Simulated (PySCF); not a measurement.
Job file and geometry (Å, from GFN2-xTB) of an NMR shielding run on `[C]1(CC)([AlH][Br])C[SiH2]C1`, C₅H₁₂AlBrSi, PySCF, GIAO PBE0/pcSseg-1 NMR shielding, non-relativistic, gas phase; density fitting, a coarse starting grid and PySCF grid level 2 are the driver's defaults:

```
$ OMP_NUM_THREADS=1 python probes_run.py task.json out

{"job": {"kind": "nmr", "xc": "PBE0", "basis": "pcSseg-1"}, "charge": 0, "multiplicity": 1}
C      2.286262     0.058901     0.205240
C      1.164482     0.187021    -0.815323
C     -0.219839     0.214507    -0.153019
Al    -0.147212     1.750253     1.142836
Br    -1.126852     1.801964     3.176489
C     -1.335417     0.308047    -1.249885
Si    -1.972699    -1.439538    -0.832621
C     -0.607177    -1.162112     0.470148
H      2.236460    -0.889756     0.735182
H      3.264067     0.141535    -0.263876
H      2.196787     0.863949     0.952588
H      1.300655     1.125222    -1.367281
H      1.221920    -0.634259    -1.536552
H      0.529132     3.065238     0.716525
H     -0.933039     0.465844    -2.249797
H     -2.055550     1.109652    -1.068457
H     -1.698884    -2.473828    -1.832401
H     -3.347891    -1.526634    -0.342884
H      0.212983    -1.878453     0.485788
H     -0.973336    -1.076873     1.498809
```

Problem. Write the output of this run.

Solution. 
```
coarse grid: 75664 points
cycle   1  E = -3302.6953718722  dE = -5.742e-01  |g| = 8.252e-01  |ddm| = 4.065e+00
cycle   2  E = -3302.6505048144  dE =  4.487e-02  |g| = 7.124e-01  |ddm| = 1.219e+00
cycle   3  E = -3302.7573258351  dE = -1.068e-01  |g| = 2.404e-01  |ddm| = 1.003e+00
cycle   4  E = -3302.7723511851  dE = -1.503e-02  |g| = 4.756e-02  |ddm| = 3.019e-01
cycle   5  E = -3302.7728416563  dE = -4.905e-04  |g| = 1.541e-02  |ddm| = 6.003e-02
cycle   6  E = -3302.7728934048  dE = -5.175e-05  |g| = 2.049e-03  |ddm| = 1.361e-02
cycle   7  E = -3302.7728940057  dE = -6.009e-07  |g| = 7.529e-04  |ddm| = 2.498e-03
final grid: 157400 points
cycle   8  E = -3302.7729119297  dE = -1.227e-07  |g| = 9.024e-04  |ddm| = 3.437e-03
cycle   9  E = -3302.7729118077  dE =  1.220e-07  |g| = 1.152e-03  |ddm| = 1.885e-03
cycle  10  E = -3302.7729121276  dE = -3.200e-07  |g| = 7.223e-05  |ddm| = 1.055e-03
cycle  11  E = -3302.7729121289  dE = -1.277e-09  |g| = 1.399e-05  |ddm| = 8.298e-05
cycle  12  E = -3302.7729121289  dE = -3.683e-11  |g| = 7.260e-06  |ddm| = 2.353e-05
converged SCF energy = -3302.7729121289

GIAO shielding tensors (ppm)
atom      isotropic    diamagn.    paramagn.     s11        s22        s33       span
  0 C      165.870     249.265     -83.396    143.279    171.688    182.642     39.363
  1 C      148.024     247.861     -99.836    131.411    143.848    168.814     37.403
  2 C      146.012     251.934    -105.922    128.583    146.674    162.779     34.196
  3 Al     322.674     796.643    -473.969    268.545    339.635    359.843     91.298
  4 Br    2565.818    3125.772    -559.953   2102.535   2751.825   2843.095    740.560
  5 C      168.427     250.540     -82.112    140.785    161.030    203.466     62.681
  6 Si     379.246     880.520    -501.274    344.418    361.114    432.207     87.789
  7 C      171.902     250.710     -78.808    153.546    160.509    201.650     48.104
  8 H       30.209      31.267      -1.058     26.354     29.655     34.618      8.264
  9 H       30.115      28.569       1.545     25.287     26.836     38.222     12.935
 10 H       31.701      31.288       0.413     26.945     31.550     36.607      9.662
 11 H       29.727      32.603      -2.876     25.912     28.481     34.788      8.876
 12 H       30.023      32.594      -2.571     25.939     29.656     34.473      8.534
 13 H       26.564      29.493      -2.929     22.175     25.345     32.172      9.997
 14 H       30.646      31.486      -0.840     26.798     28.530     36.611      9.812
 15 H       29.954      31.082      -1.129     25.981     28.390     35.490      9.508
 16 H       26.579      29.318      -2.739     23.627     24.137     31.973      8.346
 17 H       26.685      29.305      -2.620     23.792     24.576     31.688      7.896
 18 H       30.639      32.294      -1.655     26.827     29.228     35.862      9.035
 19 H       29.517      31.931      -2.414     24.482     29.801     34.267      9.785
```

Relativistic effects, spin–orbit coupling among them, are left out; they matter for Br and for the light atoms bonded to it.

Size and cost of the density-fitted run: 234 basis functions, 2.2 min wall time on 1 thread of an Arm Neoverse N1, shared host; peak memory 1.1 GiB.
